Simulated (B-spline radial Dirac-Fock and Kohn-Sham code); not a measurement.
# 3p3/2 emission of Hs

System: the Hs atom, configuration [Rn] 5f14 6d6 7s2 (predicted ground configuration).

These are calculated numbers from a radial atomic solver; the model is a relativistic independent-particle model: LDA orbitals of the hole state, radiative multipoles to third order, Auger rates from the Coulomb interaction with a continuum orbital, Dirac-Fock energies.

```
 line  multipole  energy (eV)  width (meV)  share (%)
M3-M4         E1        746.0        0.225     0.0609
M3-M5         E1       1118.7         7.47       2.03
M3-N1         E1       4067.0         61.4       16.7
M3-N2         E2       4301.4        0.244     0.0662
M3-N3         E2       4896.3        0.218     0.0592
M3-N4         E1       5258.4         26.1       7.09
   Mγ         E1       5358.3          186       50.5
M3-N6         E2       5835.4        0.666      0.181
M3-N7         E2       5863.6         3.98       1.08
M3-O1         E1       6037.2         16.9       4.58
M3-O2         E2       6140.2       0.0602     0.0163
M3-O3         E2       6302.3       0.0697     0.0189
M3-O4         E1       6453.5         6.81       1.85
M3-O5         E1       6477.3         50.2       13.6
M3-P1         E1       6589.9         3.81       1.03
M3-O6         E2       6654.5       0.0761     0.0206
M3-O7         E2       6658.9        0.467      0.127
M3-Q1         E1       6696.4        0.495      0.134
M3-P4         E1       6696.5        0.419      0.114
M3-P5         E1       6698.3         2.87      0.779
```

The listed lines hold 100.0 % of the radiative rate. The radiative width is 0.369 eV in the length form and 0.368 eV in the velocity form; the two differ because the transition energies are not eigenvalue differences of the potential that gave the orbitals.
